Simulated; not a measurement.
Values are calculated unless marked as measured or tabulated.
Hs VII, configuration [Rn] 5f14 6d2.

Level of theory: scalar-relativistic Kohn-Sham, r2SCAN, spin-polarised, spherical densities, finite nucleus; open shells are filled with parallel spins first (spin-orbit coupling, left out, can overturn this in heavy ions); meta-GGA in the generalised Kohn-Sham scheme; Fermi nuclear charge, rms radius 5.97 fm (estimated from 0.836 A^(1/3) + 0.57 fm) (a radial shooting solver on a logarithmic mesh with Libxc functionals).

Energy parts (Ry):
total: -85045.7857
kinetic: 109241.1336
electron-nucleus: -223135.1483
Hartree: 30115.6281
exchange-correlation: -1267.3991

Orbitals (lengths in bohr, moments of r in powers of bohr; <r^-3> diverges for s and p1/2; r(90%) holds 90 % of the orbital's charge):
orbital	occ.	eigenvalue (Ry)	<r^-3>	r(90%)	<1/r>
1s down	1	-12816.33	-	0.0199	170.6
1s up	1	-12816.32	-	0.0199	170.6
2s up	1	-2570.217	-	0.0696	40.33
2s down	1	-2570.208	-	0.0696	40.33
2p up	3	-1981.304	97510	0.0717	29.85
2p down	3	-1981.296	97510	0.0717	29.85
3s up	1	-686.7180	-	0.169	14.52
3s down	1	-686.7172	-	0.169	14.51
3p up	3	-528.3091	25300	0.185	11.66
3p down	3	-528.3080	25300	0.185	11.66
3d up	5	-424.1959	2336	0.175	10.55
3d down	5	-424.1910	2336	0.175	10.55
4s up	1	-196.2246	-	0.350	6.351
4s down	1	-196.2192	-	0.350	6.350
4p up	3	-144.7756	7230	0.391	5.277
4p down	3	-144.7721	7230	0.391	5.277
4d up	5	-104.9329	626.9	0.413	4.731
4d down	5	-104.9278	626.9	0.413	4.731
4f up	7	-66.86359	146.3	0.408	4.375
4f down	7	-66.85808	146.3	0.408	4.376
5s up	1	-52.74547	-	0.687	2.971
5s down	1	-52.72772	-	0.688	2.971
5p up	3	-35.95498	1971	0.794	2.470
5p down	3	-35.94125	1970	0.794	2.469
5d up	5	-21.70271	149.3	0.919	2.102
5d down	5	-21.69188	149.3	0.919	2.102
6s up	1	-13.15044	-	1.44	1.323
6s down	1	-13.09501	-	1.43	1.332
6p up	3	-8.78977	374.0	1.78	1.038
6p down	3	-8.66206	385.2	1.76	1.049
5f up	7	-8.56445	23.63	1.21	1.637
5f down	7	-8.53667	23.78	1.20	1.643
6d up	2	-5.18870	20.35	2.35	0.7779
6d down	0	-4.98833	21.06	2.34	0.7860

The highest occupied level is 6d up at -70.596 eV. Spin moment in Bohr magnetons: 2. The spin density at the nucleus is -130.1 e/bohr^3 (1s -0.1, 2s -9.8, 3s 5.1, 4s 10.5, 5s 0.5, 6s -136.2). The electron density at the nucleus is 2.819e+07 e/bohr^3 (large components only). For comparison, the ionisation energy in NIST's Atomic Spectra Database is 78.1 eV (semi-empirical). In exact Kohn-Sham theory the highest level is minus the ionisation energy, but local and semilocal functionals leave it too shallow, through self-interaction and a potential that decays too fast; potentials with the right tail come closer. The density falls to 0.001 e/bohr^3 at r = 3.01 bohr. Summed over all electrons, <r^2> = 39.26 bohr^2, which gives a Langevin (diamagnetic) susceptibility term of -31.1 x 10^-6 cm^3/mol.

The run behind this needed 0.32 s of wall time on one thread (processor not recorded).
